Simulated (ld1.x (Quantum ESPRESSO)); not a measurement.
## Debugging a pseudopotential input (europium (Eu), ld1.x (Quantum ESPRESSO) 7.5)

Command:

```bash
ld1.x < Eu.in > Eu.out
```

Input:

```
&input
   title='Eu', zed=63., rel=1, dft='PBE', iswitch=3,
   config='[Xe] 4f7 5d0 6s1 6p1',
   nld=3, rlderiv=3.95, eminld=-5.0, emaxld=5.0, deld=0.02
 /
 &inputp
   pseudotype=3, lpaw=.true., tm=.true., lloc=-1, rcloc=12.0,
   nlcc=.true., new_core_ps=.true., rcore=1.40,
   which_augfun='BESSEL', rmatch_augfun=2.35,
   file_pseudopw='Eu.UPF', file_wfcaegen='ae.wfc', file_wfcncgen='nc.wfc', file_beta='beta', file_chi='chi', file_wfcusgen='us.wfc'
 /
6
5S  1  0   2.00   0.00  2.10  2.30  0.0
6S  2  0   1.00   0.00  2.10  2.30  0.0
5P  2  1   6.00   0.00  2.50  2.95  0.0
6P  3  1   1.00   0.00  2.50  2.95  0.0
5D  3  2   0.00   0.00  3.00  3.65  0.0
5D  3  2   0.00   0.60  3.00  3.65  0.0
 &test
   configts(1)='5s2 5p6 5d0 6s1 6p1'
 /
```

This is an input that runs to its end, with one change: rcloc set to 12.0 bohr. The unchanged file is no sound one. The ghost test of this file was not conclusive. Its overlap operator is not positive definite in a basis up to 400 Ry (lowest eigenvalue s -1.62, d -0.09), so the file is unfit for use: the generalised eigenproblem breaks down once the basis is large enough, and its test numbers describe a broken file.

Task: How does the run end?

Result: The program stops during the generation: "compute_chi: phi_in too large before r_c".

```

       r > 1.41 : true rho core
      Core charge pseudized with two Bessel functions
      Integrated core pseudo-charge :   9.64
      Wfc-us  5S rcutus= 2.298  Estimated cut-off energy=    10.54 Ry

 %%%%%%%%%%%%%%%%%%%%%%%%%%%%%%%%%%%%%%%%%%%%%%%%%%%%%%%%%%%%%%%%%%%%%%%%%%%%%%
     Error in routine compute_chi (1):
     phi_in too large before r_c
 %%%%%%%%%%%%%%%%%%%%%%%%%%%%%%%%%%%%%%%%%%%%%%%%%%%%%%%%%%%%%%%%%%%%%%%%%%%%%%

     stopping ...
```

Cost: of two timed runs behind this (1 unconverged or failed), the shorter lasted 0.23 s of wall time and the longer 5.4 s, on one thread (processor not recorded).
